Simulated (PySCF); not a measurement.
## Telling isomers of C6H12O apart by NMR

All values are calculated (PySCF 2.14): coordinates at the GFN2-xTB level, σ from GIAO-PBE0/pcSseg-1. Averaged over atoms made equivalent by symmetry, fast rotation or ring inversion, no solvent, a single conformation, non-relativistic.

Scale: $^{1}$H, $^{13}$C vs TMS (reference shieldings calculated alike). Where no couplings were computed, multiplicities follow the n + 1 count of equivalent neighbours, and m marks all less simple cases (inequivalent or close neighbours, rings, F or P nearby). Shifts are as computed. Against solution values, carbons near 30 ppm lie about +3 ppm off and those near 130 ppm about +5 ppm. Of 1211 compounds with measured shifts, 218 miss one by over three times the rms of a fit or turn the order of signals round; such compounds aren't used in these exercises. OH and NH positions are gas-phase values without hydrogen bonding to other molecules.

(1) Tabulate the signals of `CO/C=C/C(C)C`, `CCC(=O)C(C)C`, `OC1CCCCC1` and their relative energies.

(2) What is the quickest way to tell CCC(=O)C(C)C from OC1CCCCC1?

(3) What is the quickest way to tell CO/C=C/C(C)C from OC1CCCCC1?

(4) What is the quickest way to tell CO/C=C/C(C)C from CCC(=O)C(C)C?

## Answers

(1) 
```tsv
SMILES	carbon types	δC	δH	E rel. (kcal/mol)
CO/C=C/C(C)C	3×CH 3×CH3	153.7, 113.3, 55.7, 34.1, 27.3	6.66 (d, 1H), 4.33 (m, 1H), 3.61 (s, 3H), 1.98 (m, 1H), 1.06 (d, 6H)	27.8
CCC(=O)C(C)C	1×C 1×CH 1×CH2 3×CH3	221.3, 44.3, 39.8, 21.0, 9.9	2.50 (sept, 1H), 2.50 (q, 2H), 1.10 (d, 6H), 1.09 (t, 3H)	2.4
OC1CCCCC1	1×CH 5×CH2	75.1, 41.9, 29.9, 29.4	3.36 (m, 1H), 2.19 (m, 2H), 1.82 (m, 2H), 1.65 (m, 1H), 1.27 (m, 2H), 1.00 (m, 1H), 0.79 (m, 2H), -0.12 (br s, 1H)	0.0
```

Energies are electronic energies at PBE0/pcSseg-1 on these geometries, without zero-point or thermal terms, each for the one conformer computed, which needn't be the lowest.

(2) Count the carbon signals: 5 against 4. The first has a ketone carbonyl carbon (C) at 221.3 ppm, the second an sp3 CH bonded to O at 75.1 ppm. In the proton spectra the most deshielded non-exchanging signals are 2.50 (sept, 1H) and 3.36 (m, 1H).

(3) Count the carbon signals: 5 against 4. The first has an alkene carbon bearing oxygen (CH) at 153.7 ppm, the second an sp3 CH2 in a ring at 41.9 ppm. Their most deshielded carbons lie at 153.7 and 75.1 ppm. In the proton spectra the most deshielded non-exchanging signals are 6.66 (d, 1H) and 3.36 (m, 1H).

(4) Both give the same number of carbon signals, but DEPT or the intensities differ. The first has an alkene carbon bearing oxygen (CH) at 153.7 ppm, the second a ketone carbonyl carbon (C) at 221.3 ppm. In the proton spectra the most deshielded non-exchanging signals are 6.66 (d, 1H) and 2.50 (sept, 1H).

Cost: 3 timed runs behind this (PBE0/pcSseg-1 NMR shielding; inputs of 19 atoms) needed 22 to 32 s of wall time each, on one thread of Arm Neoverse V2 (where recorded). Some hosts were shared with other jobs, which can slow a run.
